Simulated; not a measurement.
Frontier orbitals of CH₅FINOZr (`C[O][Zr]([NH2])([F])[I]`).

The species carries charge 0 and has multiplicity 1. Correlated methods include outer-core shells of I, Zr, which these sets cover unevenly. Zr, I: def2 effective core potential. The structure was optimised at the PBE0-D4/def2-TZVP level. It is one conformer, not always the lowest. Basis def2-TZVPP, the Gaussian-basis code of the program.

A caution on the coupled-cluster cation, which keeps the state that its UHF reference found: large T1 diagnostic of the cation.

```
 functional  HOMO (eV)  LUMO (eV)  gap (eV)
LDA (SPW92)      -6.27      -2.06      4.21
        PBE      -6.10      -1.83      4.27
     revPBE      -6.04      -1.74      4.30
     r2SCAN      -6.40      -1.64      4.76
     B97M-V      -6.40      -1.60      4.80
       PBE0      -7.28      -0.98      6.30
    r2SCANh      -6.84      -1.33      5.51
    r2SCAN0      -7.49      -0.86      6.63
    LC-ωPBE      -9.83       1.23     11.06
    ωB97M-V      -9.38       0.60      9.98
         HF      -9.85       1.54     11.39
```

(1) What is the vertical ionisation energy at frozen-core CCSD(T)/def2-TZVPP? (An estimate is asked.)

Results:

(1) The calculation gave: 9.36 eV (T1 of the cation 0.072).

From PBE to PBE0 the HOMO moves by −1.18 eV and the LUMO by +0.85 eV, and with ωB97M-V by −3.28 and +2.43 eV, so the gap grows from 4.27 to 9.98 eV with exact exchange. A positive LUMO is unbound and depends on the basis. −ε(HOMO) differs from that ionisation energy by −3.26 eV with PBE and +0.01 eV with ωB97M-V.

LC-ωPBE has ω = 0.4 bohr⁻¹.

Wall-clock times of runs on this molecule (11 atoms): LC-wPBE/def2-TZVPP single point, 6 s on 2 threads; B97M-V/def2-TZVPP single point, 20 s on 2 threads; CCSD(T)/def2-TZVPP single point, 34 s on one NVIDIA H100 GPU, with 2 threads; PBE0-D4/def2-TZVP vibrational analysis, 2.6 min on one NVIDIA H100 GPU, with 2 threads. The processor wasn't recorded. Some GPUs were shared, and the program was a development build.
